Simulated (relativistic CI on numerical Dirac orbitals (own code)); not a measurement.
**One change at a time: Md²⁴⁺**

Base calculation: Dirac-Coulomb-Breit CI, orbitals from a KLI potential per configuration, a model potential for QED, unscaled Slater integrals.

Configurations in the expansion (outside the closed core [Kr] 4d10): 4f14 5s2 5p6 5d9, 4f14 5s2 5p6 5d8 5f, 4f14 5s2 5p5 5d10, 4f14 5s2 5p6 5d8 6s, 4f14 5s2 5p6 5d8 5g, 4f14 5s 5p6 5d10, 4f14 5s2 5p5 5d9 5f, 4f14 5s2 5p6 5d8 6p, 4f14 5s2 5p6 5d7 5f 6s, 4f14 5s2 5p6 5d7 6s 6p, 4f14 5s2 5p5 5d9 5g, 4f14 5s2 5p6 5d8 6d, 4f14 5s 5p6 5d9 5f, 4f14 5s2 5p5 5d9 6s, 4f14 5s2 5p6 5d7 5f 5g, 4f14 5s2 5p6 5d8 7s, 4f14 5s2 5p6 5d8 6f, 4f14 5s2 5p6 5d8 7p, 4f14 5s2 5p5 5d9 6d, 4f14 5s2 5p6 5d8 7f, 4f14 5s2 5p6 5d8 8p, 4f13 5s2 5p6 5d10, 4f14 5s 5p6 5d8 6s 6p, 4f14 5s2 5p6 5d7 6s2, 4f14 5s2 5p6 5d6 5f 6s2, 4f14 5s2 5p6 5d6 5g 6s2, 4f14 5s2 5p5 5d7 5f 6s2, 4f14 5p6 5d10 6s, 4f14 5p5 5d10 5f 6s. Double excitations out of closed p, d and f shells are left out; levels of such configurations are missing from the list, as are those of other unlisted configurations, and high levels can miss mixing partners.

Variants: (1) valence Slater integrals scaled by 0.9; (2) configuration mixing switched off; (3) one mean potential for all configurations. Shifts of the energy above 4f14 5s2 5p6 5d9 2D_5/2, in cm⁻¹, for the lowest level and the first level of each name with at least 55 % of one term (blank where a level changes its place among those of its configuration and J or its character, or is not in the variant):

| Level | Base | Δ(1) | Δ(2) | Δ(3) |
| --- | --- | --- | --- | --- |
| 4f14 5s2 5p6 5d9 2D_5/2 | 0 | 0 | 0 | 0 |
| 4f14 5s2 5p6 5d9 2D_3/2 | 149269 | -336 | -1434 | -55 |
| 4f14 5s2 5p5 5d10 2P°_3/2 | 1164967 | +10008 | +96891 | -1382 |
| 4f14 5s2 5p6 5d8 6s 4F_9/2 | 1214072 | +307 | -10035 | -1691 |
| 4f14 5s2 5p6 5d8 6s 2F_7/2 | 1228900 | -1166 | -9438 | -1619 |
| 4f14 5s2 5p6 5d8 5f 4I°_15/2 | 1233576 | +4365 | -94 | -1409 |
| 4f14 5s2 5p6 5d8 5f 4H°_13/2 | 1243293 | +3557 | +634 | -1407 |
| 4f14 5s2 5p6 5d8 5f 4F°_3/2 | 1329513 | +6363 | -927 | -1386 |
| 4f14 5s2 5p6 5d8 5f 4I°_11/2 | 1356349 | +3684 | +60 | -1384 |
| 4f14 5s2 5p6 5d8 6s 4F_7/2 | 1361791 | +196 | -9930 | -1365 |
| 4f14 5s2 5p6 5d8 6s 4F_5/2 | 1363818 | +144 | -9822 | -1369 |
| 4f14 5s2 5p6 5d8 5f 2K°_13/2 | 1370723 | +2418 | +247 | -1393 |
| 4f14 5s2 5p6 5d8 6s 4P_3/2 | 1382339 | -1665 | -9658 | -1433 |
| 4f14 5s2 5p6 5d8 6s 2P_3/2 | 1394937 | -2951 | -9295 | -1370 |
| 4f14 5s2 5p6 5d8 6s 2G_9/2 | 1396406 | -3325 | -9628 | -1431 |

At this charge energies of transitions that change n are usually good to better than 1 %, and those within a shell (Δn = 0) to a few per cent.

Ionisation energy from the two ground configurations alone: base 689.859 eV; valence Slater integrals scaled by 0.9 690.035 eV. The NIST ASD value (theoretical) is 690 eV.

LS names give the leading component of a level, which can be under half, so a name can repeat, a term be missing and a line seem to break the LS rules.

Timing: 4 timed runs behind this took 7.5 to 8.2 s of wall time each, on one thread of Intel Xeon 6975P-C (Granite Rapids). The hosts were shared with other jobs.
